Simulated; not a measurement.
Consider the formal exchange of groups at the Si–B bond: `COB[SiH2][SiH3]` + `COC=O` → `O=CO[SiH2][SiH3]` + `CBOC`.

Calculated with an electronic-structure code (gas phase, PBE0-D4/def2-TZVP geometries, no zero-point term in ΔE). CCSD(T)/CBS is the MP2 limit (def2-TZVPP, def2-QZVPP) plus CCSD(T) − MP2 in def2-TZVPP, frozen cores. DFT in def2-TZVPP. One conformer a species, not always the lowest.

`COB[SiH2][SiH3]`:

```xyz
14

C     2.482    0.134   -1.450
O     1.596    0.226   -0.348
B     0.356    0.722   -0.460
Si   -0.836    0.725    1.173
Si   -2.251   -1.141    1.061
H     2.757   -0.913   -1.591
H     3.383    0.707   -1.223
H     2.017    0.520   -2.361
H    -0.028    1.109   -1.537
H    -0.077    0.660    2.454
H    -1.705    1.938    1.202
H    -3.073   -1.092   -0.179
H    -3.171   -1.202    2.229
H    -1.449   -2.395    1.031
```

`COC=O`:

Cartesian coordinates in Å:
```
C 0.449 0.830 -0.404
O -0.760 0.242 0.076
C -0.648 -1.009 0.513
O 0.358 -1.655 0.533
H 0.844 0.257 -1.244
H 0.186 1.837 -0.718
H 1.200 0.859 0.387
H -1.630 -1.362 0.858
```

`O=CO[SiH2][SiH3]`:

```xyz
11

O    -1.329   -1.255    0.781
C    -0.316   -1.435    1.401
O     0.699   -0.586    1.434
Si    0.542    0.864    0.540
Si   -0.154    0.454   -1.657
H    -0.119   -2.329    2.009
H     1.915    1.419    0.622
H    -0.391    1.755    1.273
H    -1.628    0.562   -1.779
H     0.298   -0.903   -2.065
H     0.483    1.454   -2.559
```

`CBOC`:

```xyz
11

C    -1.480    1.141   -0.419
B    -0.071    0.513   -0.190
O     0.028   -0.746    0.281
C     1.272   -1.371    0.507
H    -2.301    0.473   -0.153
H    -1.581    2.069    0.155
H    -1.595    1.436   -1.469
H     0.947    1.120   -0.422
H     1.340   -1.659    1.558
H     2.104   -0.705    0.259
H     1.335   -2.272   -0.107
```

```csv
level,ΔE (kJ/mol)
r2SCAN-D4,-178.7
MP2/def2-QZVPP,-193.4
```

Q: What does CCSD(T)/CBS give? (Estimate.)

A: Computed: -183.7 kJ/mol. The listed levels differ from it by 5.0, -9.7 kJ/mol.

Largest T1 diagnostic among the species: 0.016.

From PBE to PBE0 (25 % exact exchange), in def2-TZVPP and without D4, ΔE moves by −8.2 kJ/mol. The D4 term adds −3.2 kJ/mol with B3LYP and −1.5 kJ/mol with PBE0; it sums over pairs of atoms, weighted by their polarisabilities, and B3LYP, whose exchange is more repulsive, gets the larger term.

B3LYP here is the variant with VWN-RPA as its local correlation; programs differ in this.

CCSD(T)/CBS has its own doubt, a few kJ/mol and more with outer-core shells, so smaller differences from it don't rank the levels.

Wall-clock times of runs on species here (8 to 14 atoms): PBE0-D4/def2-TZVPP single point (4 runs), 1.7 to 4.1 s each; r2SCAN-D4/def2-TZVPP single point (4 runs), 3 to 6.5 s each; PBE0-D4/def2-TZVP relaxation (4 runs), 13 to 33 s each; MP2/def2-QZVPP single point (4 runs), 12 to 39 s each; PBE0-D4/def2-TZVP vibrational analysis (3 runs), 68 s to 2.7 min each; CCSD(T)/def2-TZVPP single point (4 runs), 41 s to 16 min each. They ran on 2 to 4 threads of Arm Neoverse V1 or Arm Neoverse V2 (where recorded). Some hosts were shared, and the program was a development build.
